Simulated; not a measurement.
Reactions of CH₄F₂OSi (`O[SiH](F)CF`).

Computed with an electronic-structure code on PBE0-D4/def2-TZVP structures; ΔE is electronic, products minus reactants. CCSD(T)/CBS adds triple-zeta CCSD(T) − MP2 to the extrapolated MP2 energy (def2 sets, frozen cores). This one scheme is used for every species, atoms too. Functionals use def2-TZVPP. No spin–orbit coupling; open shells (•) take unrestricted orbitals. Spin–orbit coupling would lower the free atoms: a little for F. Bonds to Ga, Ge are less sure, by a few kJ/mol each and by 10 to 20 or more in all where they break to atoms, as the def2 sets lack core-valence functions. Scalar relativity is left out up to krypton. Each species was taken in one conformer, which may not be the lowest.

```json
{"reaction": "`O[SiH](F)CF` + `[NH2][GeH3]` → `N[SiH](O)F` + `F[CH2][GeH3]`", "CCSD(T)/CBS(def2) (kJ/mol)": "-65"}
{"reaction": "`O[SiH](F)CF` + `O[SiH](O)[SiH2]Cl` → `O[SiH](O)CF` + `O[SiH](F)[SiH2]Cl`", "CCSD(T)/CBS(def2) (kJ/mol)": "?"}
{"reaction": "`O[SiH](F)CF` + H–F → `FC[SiH](F)F` + H₂O", "CCSD(T)/CBS(def2) (kJ/mol)": "-37"}
{"reaction": "`O[SiH](F)CF` + `N[SiH3]` → `FCN[SiH3]` + `O[SiH2]F`", "CCSD(T)/CBS(def2) (kJ/mol)": "18"}
{"reaction": "`O[SiH](F)CF` + H₂S → `FC[SiH](F)S` + H₂O", "CCSD(T)/CBS(def2) (kJ/mol)": "46"}
{"reaction": "`O[SiH](F)CF` → `FCF` + `O[SiH]`", "CCSD(T)/CBS(def2) (kJ/mol)": "377"}
{"reaction": "`O[SiH](F)CF` + HCl → `FC[SiH](F)Cl` + H₂O", "CCSD(T)/CBS(def2) (kJ/mol)": "7"}
{"reaction": "`O[SiH](F)CF` + `[F][Ga]([SH])[SH]` → `O[SiH](S)CF` + `[F][Ga]([F])[SH]`", "CCSD(T)/CBS(def2) (kJ/mol)": "102"}
{"reaction": "`O[SiH](F)CF` → `[CH2][SiH](O)F`• + F•", "CCSD(T)/CBS(def2) (kJ/mol)": "?"}
{"reaction": "`O[SiH](F)CF` + `CC1(S)[SiH2]S1` → `FC[SiH](F)S` + `CC1(O)[SiH2]S1`", "CCSD(T)/CBS(def2) (kJ/mol)": "?"}
```

Problem. Fill in the missing values. (Best estimate.)

Solution. The program gave: `O[SiH](F)CF` + `O[SiH](O)[SiH2]Cl` → `O[SiH](O)CF` + `O[SiH](F)[SiH2]Cl`: +3.8 kJ/mol; `O[SiH](F)CF` → `[CH2][SiH](O)F`• + F•: +446.9 kJ/mol; `O[SiH](F)CF` + `CC1(S)[SiH2]S1` → `FC[SiH](F)S` + `CC1(O)[SiH2]S1`: +83.8 kJ/mol.

Largest T1 diagnostic: 0.016, for `O[SiH]`.

Wall times of runs on species here (2 to 11 atoms): PBE0-D4/def2-TZVPP single point (25 runs), 0.15 to 3.9 s each on 2 to 4 threads; PBE0-D4/def2-TZVP relaxation (25 runs), 0.6 to 62 s each on 2 to 4 threads; PBE0-D4/def2-TZVP vibrational analysis (21 runs), 0.8 s to 2.4 min each on 2 to 4 threads; CCSD(T)/def2-TZVPP single point (25 runs), 0.25 s to 3.2 min each on 2 to 4 threads, plus one NVIDIA H100 GPU for one of the runs. They ran on various AMD EPYC, Arm Neoverse and Intel Xeon processors (where recorded). Some hosts and some GPUs were shared, and the program was a development build.
